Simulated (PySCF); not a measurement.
CH7AlO2, neutral, multiplicity 1. Atoms are numbered in the order given.

```xyz
11

Al    -1.0804    -0.0065    -0.4327
H     -2.2443    -0.3429     0.6064
H     -1.1155    -0.6598    -1.8907
O     -0.3264     1.5568    -0.2650
H     -0.7529     2.2835     0.1970
C      1.6768    -0.4477     0.8031
O      0.5143    -1.0357     0.1886
H      1.9352    -0.9978     1.7200
H      1.4020     0.5906     1.0207
H      2.5221    -0.4524     0.0994
H      0.7336    -1.8188    -0.3348
```
Charge 0, spin multiplicity 1.

Geometry: B3LYP-D3(BJ)/def2-SVP. The structure was generated by enumeration; whether it is a known compound was not checked.

All values below come from HF/pcSseg-1 run with PySCF.

GIAO shieldings, no solvent; atoms listed in one row are averaged. δ = σ(ref) − σ: ¹H against TMS (σ = 31.99 ppm); ¹⁷O against H2O (σ = 333.0 ppm); ¹³C against TMS (σ = 192.6 ppm), references at their B3LYP-D3(BJ)/def2-TZVP geometries, non-relativistic.

Task: Estimate the chemical shifts. (An estimate is asked for; the answer gives what the named calculation found.)

Result: 
```json
[
 {"nucleus": "¹H", "atoms": "H8, H9, H10", "count": "3", "δ (ppm)": "4.45"},
 {"nucleus": "¹H", "atoms": "H2", "count": "1", "δ (ppm)": "3.97"},
 {"nucleus": "¹H", "atoms": "H3", "count": "1", "δ (ppm)": "3.84"},
 {"nucleus": "¹H", "atoms": "H11", "count": "1", "δ (ppm)": "2.54"},
 {"nucleus": "¹H", "atoms": "H5", "count": "1", "δ (ppm)": "1.19"},
 {"nucleus": "¹⁷O", "atoms": "O4", "count": "1", "δ (ppm)": "6.1"},
 {"nucleus": "¹⁷O", "atoms": "O7", "count": "1", "δ (ppm)": "4.0"},
 {"nucleus": "¹³C", "atoms": "C6", "count": "1", "δ (ppm)": "52.3"}
]
```
